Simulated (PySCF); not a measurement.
PySCF input:

```python
from pyscf import gto, scf, dft

mol = gto.M(
    atom='''
    N     0.12844904    1.02940642   -0.63494246
    H    -0.20449131    0.91429197   -1.58578061
    H    -0.39642999    1.78628645   -0.21088064
    H     1.10152442    1.31131656   -0.67789342
    F    -0.15013623   -1.20321022    0.74214542
    H    -0.04852034   -0.38884796    0.23984315
    ''',
    basis='def2-tzvpd',
    charge=0,
    spin=0,
    verbose=4,
)

mf = dft.RKS(mol, xc='m06l').density_fit(auxbasis='def2-universal-jkfit')
mf.grids.level = 4
mf.conv_tol = 1e-9
mf.max_cycle = 100
mf.max_memory = 1500
mf.kernel()
if not mf.converged:
    mf = mf.newton()
    mf.kernel(mf.make_rdm1())
mf.analyze()
```

**Question.** Predict the final energy.

**Answer.** -157.06153 Eh (M06-L/def2-TZVPD).
